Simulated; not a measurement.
C₂H₃AuOS⁺, that is Au(CO)(SMe) with one electron fewer. Total charge 1; doublet. Geometry PBE-D4/def2-SVP; atoms count from 1.

```xyz
8

Au   -0.223   -1.139    0.910
C    -1.644   -2.343    1.567
O    -2.468   -3.031    1.938
S     1.524    0.228    0.198
C     0.817    1.396   -0.976
H     0.354    0.845   -1.824
H     1.627    2.059   -1.332
H     0.013    1.986   -0.481
```

In the def2 sets Au takes a core potential; there is no spin–orbit coupling.

(1) Estimate the Mulliken populations from the PBE0/def2-TZVP orbitals of the program.

(2) Where does the spin sit?

(3) And the Mayer bond orders between heavy atoms (over 0.3)?

## Answers

(1) 
```json
{"atom": "Au1", "charge (e)": "0.41", "spin (α − β)": "0.02", "d electrons": "9.46"}
{"atom": "C2", "charge (e)": "0.11", "spin (α − β)": "0.00", "d electrons": "–"}
{"atom": "O3", "charge (e)": "0.07", "spin (α − β)": "0.01", "d electrons": "–"}
{"atom": "S4", "charge (e)": "0.15", "spin (α − β)": "0.93", "d electrons": "–"}
{"atom": "C5", "charge (e)": "-0.37", "spin (α − β)": "-0.03", "d electrons": "–"}
{"atom": "H6", "charge (e)": "0.21", "spin (α − β)": "0.04", "d electrons": "–"}
{"atom": "H7", "charge (e)": "0.21", "spin (α − β)": "0.00", "d electrons": "–"}
{"atom": "H8", "charge (e)": "0.21", "spin (α − β)": "0.04", "d electrons": "–"}
```
Mulliken values depend strongly on the basis.

(2) Summed by element: Au 0.02, C -0.03, O 0.01, S 0.93, H 0.07, of 1 unpaired in all. Largest on single atoms: S4 0.93, H8 0.04, H6 0.04.

(3) Au1–C2 0.85 (1.97 Å); Au1–S4 0.84 (2.33 Å); C2–O3 2.51 (1.14 Å); S4–C5 1.04 (1.80 Å).
